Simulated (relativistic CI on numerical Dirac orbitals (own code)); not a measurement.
**Sensitivity of the levels of Cf²⁷⁺ to α and to the nuclear radius**

Calculated at this level of theory: Dirac-Coulomb-Breit CI, separate exchange-only KLI orbitals for each configuration, derivatives by finite differences, unscaled Slater integrals, QED left out (own radial code, finite nucleus).

Configuration list (outside the closed core [Kr] 4d10 4f14): 5s²5p⁶5d³, 5s²5p⁶5d²5f, 5s²5p⁵5d⁴, 5s²5p⁶5d5f², 5s²5p⁶5d²6s, 5s5p⁶5d⁴, 5s²5p⁶5d²6p, 5s²5p⁶5d5f6s. Levels of other configurations are missing.

With x = (α/α₀)² − 1 an excitation energy changes as ω = ω₀ + qx; K = 2q/ω₀ is the relative enhancement. Terms are leading LS components, so labels can repeat. The field-shift factor is F = δν/δ⟨r²⟩ for the transition from the lowest level.

Lowest level 5s²5p⁶5d³ ⁴F3/2.

| Level | ω₀ (cm⁻¹) | q (cm⁻¹) | K | F (GHz/fm²) |
| --- | --- | --- | --- | --- |
| 5s²5p⁶5d³ ⁴F5/2 | 115519 | 133900 | 2.32 | 19.6 |
| 5s²5p⁶5d³ ⁴P3/2 | 127452 | 131400 | 2.06 | 19.2 |
| 5s²5p⁶5d³ ⁴P1/2 | 138574 | 132700 | 1.92 | 19.2 |
| 5s²5p⁶5d³ ²G7/2 | 138615 | 136400 | 1.97 | 20.3 |
| 5s²5p⁶5d³ ²H9/2 | 140693 | 132900 | 1.89 | 20.9 |
| 5s²5p⁶5d³ ²D5/2 | 185704 | 141700 | 1.53 | 21.2 |
| 5s²5p⁶5d³ ⁴F7/2 | 250814 | 265500 | 2.12 | 39.8 |
| 5s²5p⁶5d³ ⁴F9/2 | 262117 | 268600 | 2.05 | 41.2 |
| 5s²5p⁶5d³ ⁴P3/2 | 268411 | 267400 | 1.99 | 38.6 |
| 5s²5p⁶5d³ ²P1/2 | 274756 | 267600 | 1.95 | 40.9 |
| 5s²5p⁶5d³ ⁴P5/2 | 278358 | 262600 | 1.89 | 36.6 |
| 5s²5p⁶5d³ ²H11/2 | 284413 | 267300 | 1.88 | 42.5 |
| 5s²5p⁶5d³ ²D5/2 | 296500 | 271400 | 1.83 | 39 |
| 5s²5p⁶5d³ ²F7/2 | 299814 | 266100 | 1.78 | 39.9 |
| 5s²5p⁶5d³ ²D3/2 | 337233 | 273000 | 1.62 | 43.8 |
| 5s²5p⁶5d³ ²G9/2 | 395630 | 401900 | 2.03 | 60.6 |
| 5s²5p⁶5d³ ²D3/2 | 421301 | 397900 | 1.89 | 59.5 |
| 5s²5p⁶5d³ ²D5/2 | 442772 | 397600 | 1.8 | 61.8 |
| 5s²5p⁵5d⁴ ⁴P°3/2 | 954152 | 58940 | 0.124 | 63.1 |
| 5s²5p⁵5d⁴ ⁶D°5/2 | 1049977 | 193700 | 0.369 | 82.5 |
| 5s²5p⁵5d⁴ ⁴P°1/2 | 1070978 | 194300 | 0.363 | 78.9 |
| 5s²5p⁵5d⁴ ⁶D°7/2 | 1071518 | 199600 | 0.372 | 84.1 |
| 5s²5p⁵5d⁴ ⁴F°9/2 | 1075292 | 194100 | 0.361 | 84.7 |

At this charge energies of transitions that change n are usually good to better than 1 %, and those within a shell (Δn = 0) to a few per cent. Terms inside the open d or f shell come out 10 to 20 % too wide with unscaled integrals.
